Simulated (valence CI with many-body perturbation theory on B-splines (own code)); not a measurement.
E1 transitions of At3+

Level of theory: relativistic CI+MBPT: four valence electrons over a frozen Dirac-Fock core [Xe] 4f14 5d10, a basis of 11 s, 11 p, 9 d, 7 f, 5 g, 2 h, 1 i functions for each j, with the one-electron correlation potential Σ1, the two-electron term Σ2, the three-electron term Σ3, Breit, model QED; selected CI, second order for the rest, scaled by the run's own slope (own B-spline code, finite nucleus).

No measured levels were compared; by estimate levels hold to about 250 cm⁻¹ or 0.2 % of their energy and the worst to 1 %, as in measured heavy ions of charge 2 to 7; those with d or f electrons hold less well. Core correlation moves these levels by up to 15000 cm⁻¹, and in measured spectra 5 to 20 % of such shifts remained as error; rates that hang on mixing are uncertain with them. Among the levels kept, up to 280 cm⁻¹ of a level comes from second order outside the variational space, and about a tenth of that is noise between levels of different J, which matters for small intervals. The list stops below the first excitations out of the core.

Lines 201 to 250 of 264 in falling wavelength, among levels below 233101 cm⁻¹, chosen from the strongest by gf and those to the six lowest levels. Wavelengths and rates use the calculated energies, so an error of 300 cm⁻¹ moves a line at 818.4 Å by 0.25 % and its rate by three times that or more. Electric multipoles are in the length gauge, E1 and E2 with the static RPA response of the core. Weak lines are less certain than strong ones. Lines between different terms over intervals too small for the method are left out, as are lines whose strength nearly cancels. The highest levels of a list are the least certain.

Levels are named by their leading jj configuration (3d3/2^4 stands for four electrons in 3d with j = 3/2), which in mixed levels can hold well under half, so a name can repeat and another be missing. Letters in brackets count levels of one name in rising energy.

```csv
λ vac (Å),Upper,Lower,A (s⁻¹),log gf,Branch %
818.4,(6s^2 6p3/2 6d3/2) J=1,(6s^2 6p3/2^2) J=2,1.79e+07,-2.27,0.2
815.7,(6s^2 6p1/2 6d5/2) J=2,(6s^2 6p1/2 6p3/2) J=2,1.85e+08,-1.04,3.2
813.4,(6s 6p1/2 6p3/2^2) J=3,(6s^2 6p1/2 6p3/2) J=2,2.58e+09,0.25,99.5
791.0,(6s^2 6p1/2 6d3/2) J=1,(6s^2 6p1/2 6p3/2) J=1,1.04e+08,-1.53,0.6
784.3,(6s^2 6p1/2 6d5/2) J=2,(6s^2 6p1/2 6p3/2) J=1,5.64e+09,0.42,96.8
777.6,(6s^2 6p3/2 6d5/2) J=3,(6s^2 6p3/2^2) J=2,1.20e+10,0.88,96.6
774.3,(6s 6p1/2^2 6p3/2) J=1,(6s^2 6p1/2^2) J=0,3.90e+08,-0.98,51.7
759.1,(6s 6p1/2 6p3/2^2) J=1 [a],(6s^2 6p1/2 6p3/2) J=2,1.40e+06,-3.44,0.1
751.3,(6s 6p1/2 6p3/2^2) J=0,(6s^2 6p1/2 6p3/2) J=1,1.43e+09,-0.92,100.0
751.2,(6s^2 6p3/2 6d5/2) J=1,(6s^2 6p3/2^2) J=2,5.29e+09,0.13,47.9
742.5,(6s 6p1/2 6p3/2^2) J=2 [b],(6s^2 6p1/2 6p3/2) J=2,2.72e+09,0.05,42.0
731.8,(6s 6p1/2 6p3/2^2) J=1 [a],(6s^2 6p1/2 6p3/2) J=1,1.64e+09,-0.40,80.3
718.9,(6s 6p3/2^3) J=1,(6s^2 6p3/2^2) J=0,7.03e+09,0.21,45.0
717.6,(6s 6p3/2^3) J=2,(6s^2 6p3/2^2) J=2,1.22e+10,0.67,98.7
716.4,(6s 6p1/2 6p3/2^2) J=2 [b],(6s^2 6p1/2 6p3/2) J=1,3.59e+09,0.14,55.4
701.1,(6s 6p1/2 6p3/2^2) J=1 [b],(6s^2 6p1/2 6p3/2) J=2,6.99e+09,0.19,69.7
692.8,(6s^2 6p3/2 6d5/2) J=2,(6s^2 6p1/2 6p3/2) J=2,4.09e+07,-1.83,3.1
687.9,(6s^2 6p1/2 8s) J=1,(6s^2 6p3/2^2) J=0,2.22e+07,-2.33,0.7
682.7,(6s^2 6p1/2 7s) J=1,(6s^2 6p1/2^2) J=0,7.11e+08,-0.83,18.3
677.8,(6s 6p1/2 6p3/2^2) J=1 [b],(6s^2 6p1/2 6p3/2) J=1,2.52e+09,-0.28,25.2
672.2,(6s^2 6p1/2 7d3/2) J=1,(6s^2 6p3/2^2) J=0,2.76e+08,-1.25,6.8
672.1,(6s^2 6p3/2 7s) J=1,(6s^2 6p1/2 6p3/2) J=2,1.13e+09,-0.64,13.9
670.4,(6s^2 6p3/2 7s) J=2,(6s^2 6p1/2 6p3/2) J=2,2.13e+09,-0.15,60.8
670.0,(6s^2 6p3/2 6d5/2) J=2,(6s^2 6p1/2 6p3/2) J=1,4.72e+07,-1.80,3.6
666.7,(6s^2 6p3/2 6d3/2) J=3,(6s^2 6p1/2 6p3/2) J=2,1.10e+10,0.71,96.5
657.8,(6s 6p3/2^3) J=1,(6s^2 6p3/2^2) J=2,8.49e+09,0.22,54.4
655.2,(6s^2 6p3/2 6d3/2) J=2,(6s^2 6p1/2 6p3/2) J=2,1.18e+10,0.58,71.8
652.7,(6s^2 6p1/2 6d3/2) J=1,(6s^2 6p1/2^2) J=0,1.65e+10,0.50,99.2
652.0,(6s^2 6p3/2 6d3/2) J=1,(6s^2 6p1/2 6p3/2) J=2,4.13e+09,-0.10,34.5
650.6,(6s^2 6p3/2 7s) J=1,(6s^2 6p1/2 6p3/2) J=1,5.52e+09,0.02,68.0
649.1,(6s^2 6p3/2 7s) J=2,(6s^2 6p1/2 6p3/2) J=1,4.83e+08,-0.82,13.8
634.8,(6s^2 6p3/2 6d3/2) J=2,(6s^2 6p1/2 6p3/2) J=1,4.62e+09,0.14,28.2
631.8,(6s^2 6p3/2 6d3/2) J=1,(6s^2 6p1/2 6p3/2) J=1,7.75e+09,0.14,64.9
631.8,(6s^2 6p1/2 8s) J=1,(6s^2 6p3/2^2) J=2,4.56e+07,-2.09,1.4
631.6,(6s^2 6p3/2 6d3/2) J=0,(6s^2 6p1/2 6p3/2) J=1,1.24e+10,-0.13,100.0
627.4,(6s^2 6p1/2 7d3/2) J=2,(6s^2 6p3/2^2) J=2,2.63e+07,-2.11,1.8
625.8,(6s^2 6p3/2 6d5/2) J=3,(6s^2 6p1/2 6p3/2) J=2,4.28e+08,-0.75,3.4
618.5,(6s^2 6p1/2 7d3/2) J=1,(6s^2 6p3/2^2) J=2,1.32e+08,-1.64,3.2
618.1,(6s^2 6p1/2 7d5/2) J=2,(6s^2 6p3/2^2) J=2,8.31e+06,-2.62,0.4
617.0,(6s^2 6p1/2 7d5/2) J=3,(6s^2 6p3/2^2) J=2,2.57e+07,-1.99,1.1
611.9,(6s 6p1/2 6p3/2^2) J=1 [a],(6s^2 6p1/2^2) J=0,1.16e+08,-1.71,5.7
608.6,(6s^2 6p3/2 6d5/2) J=1,(6s^2 6p1/2 6p3/2) J=2,2.19e+08,-1.44,2.0
590.9,(6s^2 6p3/2 6d5/2) J=1,(6s^2 6p1/2 6p3/2) J=1,4.73e+07,-2.13,0.4
586.4,(6s 6p3/2^3) J=2,(6s^2 6p1/2 6p3/2) J=2,1.60e+08,-1.39,1.3
573.7,(6s 6p1/2 6p3/2^2) J=1 [b],(6s^2 6p1/2^2) J=0,2.80e+08,-1.38,2.8
570.0,(6s 6p3/2^3) J=2,(6s^2 6p1/2 6p3/2) J=1,1.05e+06,-3.59,0.0
554.1,(6s^2 6p3/2 7s) J=1,(6s^2 6p1/2^2) J=0,3.22e+06,-3.35,0.0
545.8,(6s 6p3/2^3) J=1,(6s^2 6p1/2 6p3/2) J=2,4.52e+05,-4.22,0.0
540.4,(6s^2 6p3/2 6d3/2) J=1,(6s^2 6p1/2^2) J=0,1.19e+07,-2.81,0.1
531.6,(6s 6p3/2^3) J=1,(6s^2 6p1/2 6p3/2) J=1,6.04e+07,-2.11,0.4
```

(1) How does gf follow from A for the line at 570.0 Å?

Answers

(1) gf = 1.4992 × (2J+1)_upper × A / σ², with σ = 175438 cm⁻¹ and 2J+1 = 5: gf = 0.000256.

The calculation behind this took 8.3 min on one thread of Intel Xeon at 2.3 GHz. The host was shared, so the time is rough.
